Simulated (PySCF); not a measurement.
Compound: [OsCp(CO)2(PH3)]+, C₇H₈O₂OsP (charge +1 and singlet state).
Structure used (PBE0-D3(BJ)/def2-SVP), in Å, numbered top down from 1:
```
atom  x, y, z in Å
Os1    0.1313    0.2754   -0.3698
C2    -1.0764    0.3624    1.5557
C3    -0.0452    1.3616    1.5956
C4     1.2143    0.7018    1.5589
C5     0.9772   -0.7137    1.4958
C6    -0.4346   -0.9091    1.5031
H7    -2.1491    0.5411    1.6139
H8    -0.1995    2.4381    1.6685
H9     2.1895    1.1869    1.5996
H10    1.7362   -1.4947    1.5013
H11   -0.9417   -1.8746    1.4840
C12    1.6865    0.3771   -1.4695
O13    2.6521    0.4487   -2.0698
C14   -0.7190    1.6413   -1.3930
O15   -1.2389    2.4926   -1.9432
P16   -0.7711   -1.3645   -1.7782
H17   -2.1465   -1.6553   -1.6109
H18   -0.2130   -2.6618   -1.6803
H19   -0.7149   -1.1599   -3.1771
```

Level of theory: PBE0-D3(BJ)/def2-SVP geometry optimisation, gas phase, def2 core potentials past Kr (PySCF 2.14.0).

Masses are those of the commonest isotopes; rigid-rotor values at the optimised geometry. The values belong to one conformer.

Problem. Give the principal moments of inertia and the rotational constants in MHz.

Solution. Ia = 515.57, Ib = 680.80, Ic = 683.54 u·Å²; 505379 MHz·u·Å²/I gives A = 980.2, B = 742.3, C = 739.4 MHz.

Problem. Classify the top.

Solution. A near-prolate asymmetric top: κ = (2 × 742.3 − 980.2 − 739.4)/(980.2 − 739.4) = -0.98.

Problem. What does the inertial defect say?

Solution. Not planar: Δ = Ic − Ia − Ib = -512.83 u·Å². For a rigid frame Δ = −2 Σ m c², so Σ m c² = 256.41 u·Å² lies off the ab plane: 32.10 from hydrogen and 224.32 from heavier atoms. The atom farthest from that plane is 2.88 Å away.

Problem. Give the other two planar moments, Paa and Pbb, and the rms extents of the mass along the axes.

Solution. Paa = Σ m a² = (Ib + Ic − Ia)/2 = 424.38 and Pbb = Σ m b² = (Ia + Ic − Ib)/2 = 259.16 u·Å². With the mass M = 346.99 u, the rms extents √(P/M) along a, b and c are 1.11, 0.86, 0.86 Å.

Problem. Which types of transition are allowed, and where do some lines up to J = 4 fall?

Solution. The dipole components (about the centre of mass, as the species is charged) are |μa| = 1.53 D, |μb| = 0.34 D, |μc| = 3.75 D. The squared components, which scale the intensities, stand as 0.17 : 0.01 : 1.00 (a : b : c). Some lines, for components of 0.1 D or more:

```
type  branch         J(Ka,Kc)   MHz  lower level (cm⁻¹)
   a       R  1(0,1) ← 0(0,0)  1482               0.000
   c       Q  4(4,1) ← 4(3,1)  1676               0.566
   c       R  2(1,1) ← 1(0,1)  3207               0.049
   b       R  2(2,1) ← 1(1,0)  3680               0.057
   b       R  2(2,0) ← 1(1,1)  3683               0.057
   a       R  3(0,3) ← 2(0,2)  4445               0.148
   a       R  3(2,2) ← 2(2,1)  4445               0.180
   a       R  3(2,1) ← 2(2,0)  4445               0.180
   b       R  3(2,2) ← 2(1,1)  5159               0.156
   c       R  3(3,0) ← 2(2,0)  5642               0.180
   c       R  4(4,0) ← 3(3,0)  7602               0.368
```

Problem. Estimate the classical rotational partition function at 100 K, 200 K and 500 K.

Solution. Point group Cs, symmetry number σ = 1; q = (√π/σ)·√((kT/h)³/(ABC)), k/h = 20836.6 MHz/K: 230000 at 100 K, 650000 at 200 K, 2570000 at 500 K.

Stationary, but not proved a minimum. Zero-point vibration and centrifugal distortion are left out. A rigid rotor knows nothing of internal rotation, which can split or shift real lines.

Cost: the PBE0-D3(BJ)/def2-SVP geometry optimisation behind this (19 atoms in its input) took 15 min of wall time on one thread of Arm Neoverse N1, with a peak memory of 1.1 GiB. The host was shared with other jobs.
